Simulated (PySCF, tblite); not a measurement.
Problem. Give a GFN2-xTB geometry of `Cc1nnc([SiH3])s1`.

Solution. 
Z-matrix in Å and degrees, rows numbered from 1:
```
C 
C   1  1.4780
N   2  1.2838  1  124.93
N   3  1.3245  2  114.35  1   179.96
C   4  1.2842  3  114.98  2    -0.01
Si  5  1.8812  4  124.68  3   179.95
S   2  1.7585  1  122.50  3   179.94
H   1  1.0893  2  110.30  3   120.51
H   1  1.0868  2  109.13  3     0.15
H   1  1.0894  2  110.31  3  -120.21
H   6  1.4642  5  107.11  4   121.00
H   6  1.4558  5  107.28  4    -0.15
H   6  1.4642  5  107.01  4  -121.30
```

The 7 heavy atoms lie in one plane (0.000 Å rms). The 5-membered ring C2–N3–N4–C5–S7 has internal angles of 85.9° to 115.0° (sum 540°, against 540° for a flat polygon); it is planar, 0.00 Å rms from its mean plane, widest ring torsion 0°. N3 (pyridine-type nitrogen) is bent (angle 114.4°). Si6 (SiH3 silicon) is tetrahedral (angles from 107.0° to 112.7°).

The geometry is computed with GFN2-xTB (gas phase).

Point group: Cs (tolerance 0.08 Å). Its GFN2-xTB frequencies are all real (lowest 51 cm⁻¹).

Timing: one of the runs behind this, the PBE0/pcSseg-1 NMR shielding run (13 atoms in its input), needed 51 s of wall time on one thread (processor not recorded).
